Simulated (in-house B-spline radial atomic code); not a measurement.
Configurations of the americium ion Am⁴⁺, with energies counted from [Rn] (5f5/2)5. All numbers are computed (Dirac-Hartree-Fock, average of each configuration as written; Fermi nucleus of rms radius 5.9048 fm) with a radial B-spline atomic code at the basis-set limit, not measured. Energies include first-order Breit, QED and recoil terms.

Occupations are held fixed; configurations that lie above the ionisation limit could autoionise.

```
                                                 configuration  E - E(ref) (eV)  highest orbital  its <r> (bohr)
                               [Rn] (5f5/2)1 (5f7/2)3 (9d5/2)1            47.31            9d5/2            10.9
                                       [Rn] (5f7/2)4 (10g9/2)1           53.338           10g9/2           27.47
        [Xe] 4f14 5d10 (5f7/2)5 6s2 (6p1/2)2 (6p3/2)3 (8d3/2)1           58.528            8d3/2           7.427
[Xe] 4f14 (5d3/2)4 (5d5/2)5 (5f5/2)1 (5f7/2)4 6s2 6p6 (7d3/2)1              151            7d3/2           4.538
         [Xe] 4f14 (5d3/2)4 (5d5/2)5 (5f7/2)5 6s2 6p6 (9g9/2)1           168.53            9g9/2           21.81
```

Order these further configurations by energy, lowest first.
A. [Xe] 4f14 5d10 (5f5/2)3 (5f7/2)2 6s2 (6p1/2)2 (6p3/2)3 7s1
B. [Rn] (5f5/2)1 (5f7/2)3 (9p1/2)1
C. [Rn] (5f7/2)5
D. [Xe] 4f14 (5d3/2)4 (5d5/2)5 (5f5/2)1 (5f7/2)4 6s2 6p6 7s1
E. [Rn] (5f5/2)4 (6g9/2)1

C (6.958 eV), A (32.622 eV), E (41.449 eV), B (44.649 eV), D (135.09 eV).

How far above the reference does [Rn] (5f5/2)4 (10p3/2)1 lie?

43.105 eV; its least bound orbital is 10p3/2 with <r> = 12.79 bohr.

Time and hardware: 12 timed runs behind this took 1.7 to 4.6 s of wall time each (median 2 s), on one thread (processor not recorded).
